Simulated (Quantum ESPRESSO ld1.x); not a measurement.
The numbers below are computed, except where a source is named.
All-electron atom: Md XCIII in [He] 2s2 2p5.

Level of theory: Dirac Kohn-Sham, relativistic LDA (MacDonald-Vosko exchange, VWN5 correlation), spin-unpolarised, spherical densities, point nucleus; open shells fill j = l - 1/2 first (ld1.x of Quantum ESPRESSO 7.5).

Energy parts (hartree):
| part | energy |
|---|---|
| total | -21527.78 |
| kinetic | 30703.85 |
| electron-nucleus | -53176.31 |
| Hartree | 1055.27 |
| exchange-correlation | -110.59 |

Orbitals (lengths in bohr, moments of r in powers of bohr; r(90%) holds 90 % of the orbital's charge):
| orbital | occ. | eigenvalue (hartree) | r(90%) | small-component weight |
|---|---|---|---|---|
| 1s1/2 | 2 | -5733.2421 | 0.0221 | 1.59e-01 |
| 2s1/2 | 2 | -1406.6867 | 0.0764 | 3.93e-02 |
| 2p1/2 | 2 | -1380.2824 | 0.0655 | 3.91e-02 |
| 2p3/2 | 3 | -1148.0152 | 0.0798 | 3.22e-02 |

The highest occupied level is 2p3/2 at -31239 eV. For comparison, the ionisation energy in NIST's Atomic Spectra Database is 31500 eV (theoretical). In exact Kohn-Sham theory the highest level is minus the ionisation energy, but local and semilocal functionals leave it too shallow, through self-interaction and a potential that decays too fast; potentials with the right tail come closer. The density falls to 0.001 e/bohr^3 at r = 0.23 bohr.

Run on one thread of a shared host, so times are rough (Intel(R) Xeon(R) Processor @ 2.60GHz): 0.55 s of CPU time, 0.56 s wall, 12 iterations on 2153 mesh points.

Beside tabulated values, note that spin-unpolarised runs miss the spin-polarisation part of the exchange energy of open shells.
